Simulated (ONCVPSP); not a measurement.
**Fr (Z = 87): excitation energies, all-electron against ONCV**

ONCVPSP 4.0.1 input, shortened (lines: element, Z, core and valence counts, functional; n l f; lmax; l rc ep ncon nbas qcut; lloc lpopt rc5 dvloc0; l nproj debl; icmod fcfact rcfact), BLYP, scalar-relativistic:

```
  Fr 87.00   13    4  -106131      upf
    1    0    2.00
    2    0    2.00
    2    1    6.00
    3    0    2.00
    3    1    6.00
    3    2   10.00
    4    0    2.00
    4    1    6.00
    4    2   10.00
    4    3   14.00
    5    0    2.00
    5    1    6.00
    5    2   10.00
    6    0    2.00
    6    1    6.00
    7    0    0.50
    7    1    0.50
    2
    0    3.30    0.00    3    8    3.20
    1    3.00    0.00    3    7    5.90
    2    3.00    0.05    3    7    3.70
    2    5    3.00    0.00
    0    2    1.00
    1    3    1.90
    2    0    3.30
    3    2.75    1.75
```

Energies are relative to the spin-unpolarised reference configuration 6s2 6p6 7s0.5 7p0.5; without spin polarisation the order of configurations can differ from experiment.

Question: Give the all-electron excitation energy and the error of the potential for: 6s2 6p6 7s1 7p0; 6s2 6p6 7s0 7p0; 6s2 6p6 7s0.5 7p0; 6s2 6p6 6d1 7s0 7p0.

Answer:

| valence configuration | charge | ΔE all-electron (eV) | error AE − PS (meV) |
| --- | --- | --- | --- |
| 6s2 6p6 7s1 7p0 | 0 | -0.820 | -1.1 |
| 6s2 6p6 7s0 7p0 | +1 | 3.233 | -3.1 |
| 6s2 6p6 7s0.5 7p0 | +0.5 | 0.708 | -0.2 |
| 6s2 6p6 6d1 7s0 7p0 | 0 | 1.153 | -2.9 |

Levels in the configuration 6s2 6p6 6d1 7s0 7p0:

```tsv
level	all-electron (eV)	pseudo (eV)
6s	-28.837	-28.877
6p	-12.545	-12.547
6d	-0.513	-0.514
```

Cost: the ONCVPSP run behind this took 11 s of wall time on one thread (processor not recorded).
